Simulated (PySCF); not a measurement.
Ga(H)(Cl)2(NH3) (Cl2GaH4N), SMILES N.[Cl][GaH][Cl] (of its parts, which are bonded in the computed structure), neutral, multiplicity 1.

Geometry: PBE0-D3(BJ)/def2-SVP. The structure was generated by enumeration; whether it is a known compound was not checked.

Level of theory: PBE/def2-TZVP (PySCF).

Symmetry labels are those of the subgroup Cs that the program uses (full group Cs).

**Question.** List the valence orbital energies around the gap with their symmetry. (The exact figures need the calculation; the answer reports its results.)

**Answer.** 
```
orbital  symmetry  energy (eV)
-------  --------  -----------
HOMO−7         A'       -11.82
HOMO−6         A'        -9.26
HOMO−5         A"        -8.37
HOMO−4         A'        -8.24
HOMO−3         A'        -7.24
HOMO−2         A"        -7.10
HOMO−1         A'        -6.89
HOMO           A"        -6.89
LUMO           A'        -1.15
LUMO+1         A'        -0.54
LUMO+2         A"         0.51
LUMO+3         A'         0.63
```
